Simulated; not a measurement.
Question: Species: the dubnium ion Db2+. Configuration: [Rn] 5f14 6d2 7s1. Method: Dirac Kohn-Sham, exchange-only PBE, spin-unpolarised, spherical densities, point nucleus; open shells are shared between the two j in proportion to 2j + 1; computed with a radial shooting solver on a logarithmic mesh with Libxc functionals. Some entries of the table are withheld. Estimate them.

| orbital | occ. | eigenvalue (eV) | <r^2> (bohr^2) |
|---|---|---|---|
| 1s1/2 | 2 | -161832.8 | 0.0001742 |
| 2s1/2 | 2 | -31898.11 | 0.002510 |
| 2p1/2 | 2 | -30849.84 | 0.001671 |
| 2p3/2 | 4 | -23256.09 | 0.002825 |
| 3s1/2 | 2 | -8388.893 | 0.01643 |
| 3p1/2 | 2 | -7919.916 | (1) |
| 3p3/2 | 4 | -6110.314 | (2) |
| 3d3/2 | 4 | (3) | 0.01516 |
| 3d5/2 | 6 | (4) | 0.01671 |
| 4s1/2 | 2 | -2311.159 | 0.07442 |
| 4p1/2 | 2 | -2093.521 | (5) |
| 4p3/2 | 4 | -1591.614 | (6) |
| 4d3/2 | 4 | -1264.100 | (7) |
| 4d5/2 | 6 | -1178.232 | (8) |
| 4f5/2 | 6 | -746.8595 | (9) |
| 4f7/2 | 8 | -722.3382 | (10) |
| 5s1/2 | 2 | -566.1025 | 0.2969 |
| 5p1/2 | 2 | -474.1652 | 0.3137 |
| 5p3/2 | 4 | -338.4403 | 0.4207 |
| 5d3/2 | 4 | -207.9371 | (11) |
| 5d5/2 | 6 | -188.2460 | (12) |
| 6s1/2 | 2 | -99.9184 | 1.376 |
| 6p1/2 | 2 | -70.9403 | 1.667 |
| 6p3/2 | 4 | -48.0721 | 2.464 |
| 5f5/2 | 6 | -41.0092 | 0.9399 |
| 5f7/2 | 8 | -37.6762 | 0.9992 |
| 7s1/2 | 1 | -19.9600 | 8.736 |
| 6d3/2 | 0.8 | -18.5384 | 5.217 |
| 6d5/2 | 1.2 | -17.0891 | 5.908 |

Answer: 
(1) 3p1/2 <r^2> (bohr^2): 0.01456
(2) 3p3/2 <r^2> (bohr^2): 0.02056
(3) 3d3/2 eigenvalue (eV): -5422.889
(4) 3d5/2 eigenvalue (eV): -5091.071
(5) 4p1/2 <r^2> (bohr^2): 0.07312
(6) 4p3/2 <r^2> (bohr^2): 0.09805
(7) 4d3/2 <r^2> (bohr^2): 0.09434
(8) 4d5/2 <r^2> (bohr^2): 0.1017
(9) 4f5/2 <r^2> (bohr^2): 0.08963
(10) 4f7/2 <r^2> (bohr^2): 0.09293
(11) 5d3/2 <r^2> (bohr^2): 0.4945
(12) 5d5/2 <r^2> (bohr^2): 0.5363

Timing: the run behind this took 0.24 s on one thread of AMD EPYC 7R43. The host was shared, so the time is rough.
